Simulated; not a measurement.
Consider the ligand exchange at a B–C bond: `BC1O[AsH][SiH2]1` + `CNBN` → `BNBNC` + `C1O[AsH][SiH2]1`.

Isolated molecules relaxed with PBE0-D4/def2-TZVP; ΔE leaves out vibrations. CBS: MP2 limit from def2 TZ/QZ plus the TZ coupled-cluster correction, frozen cores. Functionals use def2-TZVPP. For As outer-core shells are correlated without core-valence functions, which leaves a few kJ/mol of doubt a bond. Scalar relativity is left out up to krypton. Each species was taken in one conformer, which may not be the lowest.

(1) Is it downhill or uphill in electronic energy at CCSD(T)/CBS, and by how much? (Best estimate.)

(2) What do these levels give: ωB97X-V, B2PLYP, r2SCAN, HF/def2-QZVPP, HF/CBS(def2), MP2/CBS(def2)? (Best estimate.)

Largest T1 diagnostic among the species: 0.014.

Results:

(1) Computed: Downhill: ΔE = -98.4 kJ/mol.

(2) Computed: ωB97X-V -97.4, B2PLYP -100.2, r2SCAN -88.7, HF/def2-QZVPP -114.8, HF/CBS(def2) -114.9, MP2/CBS(def2) -96.4 kJ/mol.

From PBE to PBE0 (25 % exact exchange), in def2-TZVPP and without D4, ΔE moves by −3.4 kJ/mol. In def2-TZVPP, CCSD(T) changes the Hartree–Fock value by +14.9 kJ/mol (the triples alone add +2.6 kJ/mol) and MP2 changes it by +16.9 kJ/mol.

Wall-clock times of runs on species here (9 to 13 atoms): PBE0-D4/def2-TZVPP single point (4 runs), 1.5 to 3.3 s each; PBE0-D4/def2-TZVP vibrational analysis (2 runs), 88 s to 2.6 min each. They ran on 2 to 4 threads of various Arm Neoverse and Intel Xeon processors. The hosts were shared with other jobs. The program was a development build.
